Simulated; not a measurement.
Reaction (isomerisation): `CB/C=C/[SiH3]` → `BC[SiH]1CC1`

Computed with an electronic-structure code on PBE0-D4/def2-TZVP structures; ΔE is electronic, products minus reactants. CCSD(T)/CBS is the MP2 limit (def2-TZVPP, def2-QZVPP) plus CCSD(T) − MP2 in def2-TZVPP, frozen cores. DFT in def2-TZVPP. B3LYP here is the variant with VWN-RPA as its local correlation; programs differ in this. Each species was taken in one conformer, which may not be the lowest.

| level | ΔE (kJ/mol) | difference from CCSD(T)/CBS |
| --- | --- | --- |
| PBE-D4 | 17.1 | -21.8 |
| r2SCAN-D4 | 21.7 | -17.2 |
| PBE0-D4 | 17.6 | -21.3 |
| B3LYP-D4 | 49.7 | 10.8 |
| ωB97X-V | 30.8 | -8.1 |
| ωB97M-V | 29.3 | -9.6 |
| B2PLYP | 47.3 | 8.4 |
| PBE | 19.8 | -19.1 |
| r2SCAN | 22.2 | -16.7 |
| PBE0 | 19.9 | -19.0 |
| CCSD/def2-TZVPP | 46.1 | 7.2 |
| CCSD(T)/def2-TZVPP | 41.1 | 2.2 |
| HF/def2-QZVPP | 90.0 | 51.1 |
| SCS-MP2/def2-QZVPP | 42.8 | 3.9 |
| MP2/CBS(def2) | 25.0 | -13.9 |
| CCSD/CBS(def2) | 43.9 | 5.0 |
| CCSD(T)/CBS | 38.9 | 0 |

Largest T1 diagnostic among the species: 0.012.

The D4 term adds −4.6 kJ/mol with B3LYP and −2.3 kJ/mol with PBE0; it sums over pairs of atoms, weighted by their polarisabilities, and B3LYP, whose exchange is more repulsive, gets the larger term. In def2-TZVPP, CCSD(T) changes the Hartree–Fock value by −49.3 kJ/mol (the triples alone add −5.0 kJ/mol) and MP2 changes it by −63.1 kJ/mol.

CCSD(T)/CBS has its own doubt, a few kJ/mol and more with outer-core shells, so smaller differences from it don't rank the levels.

Wall-clock times of runs on species here (14 atoms): PBE-D4/def2-TZVPP single point (2 runs), 4 to 4.2 s each; B3LYP-D4/def2-TZVPP single point (2 runs), 8.5 to 10 s each; MP2/def2-QZVPP single point (2 runs), 29 to 55 s each; PBE0-D4/def2-TZVP vibrational analysis, 4.2 min. They ran on 4 threads of Arm Neoverse V1 or virtual AMD Turin. The hosts were shared, so the times are rough. The program was a development build.
